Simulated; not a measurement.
Coupled-cluster diagnostics for Co(methallyl)(CO)3 (C₇H₇CoO₃).

Geometry of the singlet (PBE-D4/def2-SVP):

| atom | x (Å) | y (Å) | z (Å) |
| --- | --- | --- | --- |
| Co1 | -0.6327 | 0.7550 | 0.1119 |
| C2 | 1.1080 | 0.1327 | 1.0947 |
| C3 | 0.8702 | -0.5732 | -0.1271 |
| C4 | 0.5608 | -2.0476 | -0.1785 |
| C5 | 0.8513 | 0.2694 | -1.2834 |
| H6 | 1.7857 | 1.0000 | 1.1084 |
| H7 | 1.0230 | -0.4077 | 2.0513 |
| H8 | 1.5013 | -2.6256 | -0.3133 |
| H9 | 0.0850 | -2.3984 | 0.7580 |
| H10 | -0.1078 | -2.2956 | -1.0258 |
| H11 | 1.5204 | 1.1415 | -1.3423 |
| H12 | 0.5584 | -0.1602 | -2.2549 |
| C13 | -1.8753 | 0.4431 | -1.1037 |
| O14 | -2.6813 | 0.2525 | -1.9170 |
| C15 | -0.4185 | 2.5445 | 0.1963 |
| O16 | -0.3388 | 3.6993 | 0.2581 |
| C17 | -1.5951 | 0.2836 | 1.5158 |
| O18 | -2.2145 | -0.0135 | 2.4515 |

Correlated methods freeze 15 core orbitals; core or outer-core shells of Co are correlated, in sets that lack core-valence functions.

**Question.** Estimate the CCSD(T) correlation energy, the shares of MP2 and (T), T1 and the reference's ⟨S²⟩ for: charge 0, singlet, own geometry in def2-TZVP; and the rough time on 2 threads of AMD EPYC 7R13 on a shared host and a share (18 GiB) of an NVIDIA H100 80GB HBM3.

**Answer.** 
```csv
state,basis,correlation (eV),MP2 share (%),(T) share (%),T1,⟨S²⟩ (pure),wall time,remarks
"charge 0, singlet, own geometry",def2-TZVP,-73.316,100.4,5.6,0.051,0.00 (0.00),82 s,"large T1, restricted SCF unstable"
```
Customary marks for T1 are 0.02 (closed shells), 0.045 (open shells) and about 0.05 (3d metals). T1 exceeds 0.02 in 1 of 1 rows and 0.045 in 1; the higher it lies, the less the single-reference result can be trusted.
